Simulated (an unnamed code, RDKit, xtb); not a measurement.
Species: tribromo(chloro)silane, sum formula SiBr3Cl, net charge 0, singlet state. SMILES: Cl[Si](Br)(Br)Br

Atoms: Cl1, Si2, Br3, Br4, Br5. Bonds: Cl1-Si2, Si2-Br3, Si2-Br4, Si2-Br5.

Optimised bond lengths (Å) and angles (degrees) at several levels: MMFF94 with RDKit; GFN1-xTB with xtb; GFN2-xTB with xtb; HF/def2-TZVP with the unnamed code; SVWN5/def2-TZVP with the unnamed code; r2SCAN/def2-TZVP with the unnamed code; B3LYP-D3(BJ)/def2-TZVP with the unnamed code.

| coordinate | MMFF94 | GFN1-xTB | GFN2-xTB | HF/def2-TZVP | SVWN5/def2-TZVP | r2SCAN/def2-TZVP | B3LYP-D3(BJ)/def2-TZVP |
|---|---|---|---|---|---|---|---|
| Cl1-Si2 | 2.047 | 2.019 | 2.006 | 2.026 | 2.022 | 2.031 | 2.039 |
| Si2-Br3 | 2.210 | 2.253 | 2.204 | 2.198 | 2.182 | 2.197 | 2.207 |
| Cl1-Si2-Br3 | 109.5 | 109.8 | 111.9 | 109.3 | 109.2 | 109.2 | 109.2 |
| Br3-Si2-Br4 | 109.5 | 109.2 | 107.0 | 109.7 | 109.7 | 109.7 | 109.7 |
